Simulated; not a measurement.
Hf(C6H5F)2 (C12H10F2Hf) was relaxed with r2SCAN-D4 (def2-SVP) in these states: charge +1 doublet, neutral singlet, neutral triplet. The geometries follow in no particular order.

In the def2 sets Hf takes a core potential; there is no spin–orbit coupling.

A:

```xyz
25

Hf   -0.3312    0.0401   -0.0851
C    -1.2634   -2.0218   -1.1122
F    -2.3643   -2.1230   -1.8825
C    -0.0391   -1.6923   -1.7287
C     1.1424   -1.5754   -0.8827
C     1.0313   -1.8019    0.5242
C    -0.2461   -1.9859    1.1328
C    -1.4259   -2.0845    0.2926
H     0.0255   -1.6256   -2.8154
H     2.1171   -1.4025   -1.3410
H     1.9252   -1.7533    1.1496
H    -0.3356   -2.1341    2.2096
H    -2.4111   -2.2911    0.7136
C     1.5048    1.6014    0.0204
F     2.8009    1.3753   -0.2489
C     0.6457    2.0034   -1.0345
C    -0.7236    2.3433   -0.6926
C    -1.1898    2.2078    0.6417
C    -0.3545    1.6557    1.6582
C     1.0312    1.3517    1.3313
H     1.0532    2.1806   -2.0303
H    -1.3922    2.7060   -1.4762
H    -2.2278    2.4573    0.8770
H    -0.7000    1.5768    2.6891
H     1.7273    0.9918    2.0901
```

B:

```
atom   x (Å)   y (Å)   z (Å)
 Hf1  -0.427   0.034   0.122
  C2  -0.818  -2.193   1.215
  F3  -1.848  -3.010   1.048
  C4   0.263  -2.262   0.319
  C5   1.380  -1.350   0.532
  C6   1.383  -0.474   1.662
  C7   0.220  -0.323   2.440
  C8  -0.937  -1.148   2.167
  H9   0.306  -3.057  -0.428
 H10   2.272  -1.447  -0.089
 H11   2.265   0.136   1.874
 H12   0.191   0.384   3.273
 H13  -1.835  -1.089   2.787
 C14   1.095   0.856  -1.559
 F15   2.353   0.496  -1.788
 C16   0.045   0.210  -2.275
 C17  -1.282   0.683  -2.106
 C18  -1.560   1.752  -1.203
 C19  -0.494   2.412  -0.525
 C20   0.841   1.956  -0.688
 H21   0.287  -0.591  -2.977
 H22  -2.096   0.203  -2.655
 H23  -2.587   2.100  -1.073
 H24  -0.698   3.268   0.123
 H25   1.681   2.454  -0.198
```

C:

```xyz
25

Hf    0.049    0.009   -0.023
C    -0.022   -0.688   -2.439
F     0.337    0.096   -3.469
C     0.979   -1.441   -1.793
C     0.584   -2.298   -0.706
C    -0.774   -2.334   -0.304
C    -1.727   -1.443   -0.860
C    -1.341   -0.579   -1.948
H     1.993   -1.451   -2.197
H     1.315   -2.968   -0.249
H    -1.070   -2.984    0.523
H    -2.766   -1.464   -0.525
H    -2.066    0.043   -2.476
C     1.633    1.008    1.656
F     2.866    0.541    1.915
C     1.475    1.926    0.598
C     0.156    2.443    0.344
C    -0.932    1.995    1.133
C    -0.773    0.949    2.076
C     0.543    0.424    2.338
H     2.356    2.311    0.081
H     0.014    3.228   -0.401
H    -1.934    2.387    0.934
H    -1.625    0.595    2.661
H     0.728   -0.305    3.130
```

Q: Judge from the bond lengths which geometry belongs to which state (an estimate).

A: A is the neutral singlet (Hf1–C5 2.328 Å, Hf1–C6 2.371 Å, Hf1–C14 2.412 Å); B is the charge +1 doublet (Hf1–C5 2.312 Å, Hf1–C6 2.430 Å, Hf1–C14 2.412 Å); C is the neutral triplet (Hf1–C5 2.465 Å, Hf1–C6 2.499 Å, Hf1–C14 2.515 Å).

The restricted singlet is unstable towards broken spin symmetry in Hartree–Fock (as tested in another run); at r2SCAN-D4/def2-SVP this wasn't settled. At PBE0-D4/def2-SVP a singlet lies 0.64 eV below the neutral triplet.

Time and hardware: 3 timed runs behind this (r2SCAN-D4/def2-SVP relaxation; inputs of 25 atoms) took 3.5 to 4.7 min of wall time each, on 4 threads of Arm Neoverse V2. Launch command: `dft run in.yaml --threads 4 --pin off --events-out ev --progress --plain --max-ram 6963MiB`. The hosts were shared with other jobs. The program was a development build.
